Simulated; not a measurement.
Bk I, 97 electrons, occupied as [Hg] 5f9 6p4 7s2 6f2 (not the ground configuration).

Calculated with a radial shooting solver on a logarithmic mesh with Libxc functionals: Dirac Kohn-Sham, Wu-Cohen GGA, spin-unpolarised, spherical densities, point nucleus; open shells fill j = l - 1/2 first.

Energy parts (hartree):
| part | energy |
|---|---|
| total | -32225.2870 |
| kinetic | 40868.9306 |
| electron-nucleus | -84439.9092 |
| Hartree | 11872.4141 |
| exchange-correlation | -526.7226 |

Orbitals (lengths in bohr, moments of r in powers of bohr; r(90%) holds 90 % of the orbital's charge):
orbital,occ.,eigenvalue (hartree),r(90%)
1s1/2,2,-4851.491,0.0234
2s1/2,2,-925.0943,0.0826
2p1/2,2,-893.2188,0.0712
2p3/2,4,-709.3638,0.0857
3s1/2,2,-237.7867,0.201
3p1/2,2,-223.3579,0.193
3p3/2,4,-180.4009,0.220
3d3/2,4,-158.1643,0.196
3d5/2,6,-149.7362,0.203
4s1/2,2,-62.80242,0.420
4p1/2,2,-56.21333,0.422
4p3/2,4,-44.71573,0.475
4d3/2,4,-34.42050,0.479
4d5/2,6,-32.35030,0.494
4f5/2,6,-18.78753,0.492
4f7/2,8,-18.22440,0.499
5s1/2,2,-14.66341,0.848
5p1/2,2,-12.00809,0.884
5p3/2,4,-9.11618,0.999
5d3/2,4,-5.26422,1.13
5d5/2,6,-4.83540,1.17
6s1/2,2,-2.56002,1.87
6p1/2,2,-1.77083,2.10
6p3/2,2,-1.29498,2.44
5f5/2,6,-0.71787,1.86
5f7/2,3,-0.66173,1.92
7s1/2,2,-0.45016,4.49
6d3/2,0,-0.44027,3.59
6d5/2,0,-0.40458,3.75
7p1/2,0,-0.27960,5.38
7p3/2,0,-0.21291,6.28
6f5/2,2,-0.02107,15.0
6f7/2,0,-0.02083,15.1

The highest occupied level is 6f5/2 at -0.573 eV. The configuration is held as typed, so some empty levels lie below it. The density falls to 0.001 e/bohr^3 at r = 4.79 bohr. Summed over all electrons, <r^2> = 298.8 bohr^2, which gives a Langevin (diamagnetic) susceptibility term of -237 x 10^-6 cm^3/mol.

Run on one thread of a shared host, so times are rough (Arm Neoverse N1): 0.4 s of CPU time, 0.4 s wall, 19 iterations on 2728 mesh points.
